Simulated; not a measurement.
One change: `BOC[SiH2]C` becomes `BOC[SiH3]`.

PBE0-D4/def2-TZVP geometries, multiplicity 1. Each molecule was computed in one conformer, which needn't be the lowest.

```json
{"property": "HOMO–LUMO gap (B3LYP/def2-TZVPP) / eV", "`BOC[SiH2]C`": "7.45"}
{"property": "LUMO energy (B3LYP/def2-TZVPP) / eV", "`BOC[SiH2]C`": "-0.64"}
{"property": "HOMO–LUMO gap (ωB97M-V/def2-TZVPP) / eV", "`BOC[SiH2]C`": "12.01"}
{"property": "ideal-gas entropy at 298 K and 1 bar (rigid rotor, harmonic PBE0-D4/def2-TZVP) / J/(mol·K)", "`BOC[SiH2]C`": "361"}
{"property": "HOMO energy (PBE/def2-TZVPP) / eV", "`BOC[SiH2]C`": "-7.00"}
{"property": "LUMO energy (ωB97M-V/def2-TZVPP) / eV", "`BOC[SiH2]C`": "1.44"}
```

Problem. What does the change do to each property? (Estimate.)

Solution. The calculation gave: 
```json
{"property": "HOMO–LUMO gap (B3LYP/def2-TZVPP) / eV", "`BOC[SiH3]`": "7.60", "shift": "0.15"}
{"property": "LUMO energy (B3LYP/def2-TZVPP) / eV", "`BOC[SiH3]`": "-0.72", "shift": "-0.08"}
{"property": "HOMO–LUMO gap (ωB97M-V/def2-TZVPP) / eV", "`BOC[SiH3]`": "12.19", "shift": "0.18"}
{"property": "ideal-gas entropy at 298 K and 1 bar (rigid rotor, harmonic PBE0-D4/def2-TZVP) / J/(mol·K)", "`BOC[SiH3]`": "323", "shift": "-38"}
{"property": "HOMO energy (PBE/def2-TZVPP) / eV", "`BOC[SiH3]`": "-7.19", "shift": "-0.19"}
{"property": "LUMO energy (ωB97M-V/def2-TZVPP) / eV", "`BOC[SiH3]`": "1.37", "shift": "-0.07"}
```

With PBE0 the HOMO falls by 0.24 eV and the LUMO falls by 0.09 eV, so the gap widens by about 0.15 eV. PBE moves the HOMO by -0.19 eV and ωB97M-V by -0.25 eV. The zero-point energy changes by -76.4 kJ/mol with -9 modes.

B3LYP here is the variant with VWN-RPA as its local correlation; programs differ in this.

Positive LUMOs are unbound, so they and the gaps depend on the basis.

Wall-clock times of runs on species here (11 to 14 atoms): PBE0-D4/def2-TZVPP single point (2 runs), 3.6 to 3.8 s each; B97M-V/def2-TZVPP single point (2 runs), 12 to 13 s each; wB97M-V/def2-TZVPP single point (2 runs), 14 to 15 s each; PBE0-D4/def2-TZVP relaxation (2 runs), 33 to 38 s each; PBE0-D4/def2-TZVP vibrational analysis (2 runs), 2.8 to 3.7 min each. They ran on 2 to 4 threads of Arm Neoverse V1 (where recorded). Some hosts were shared, so the times are rough. The program was a development build.
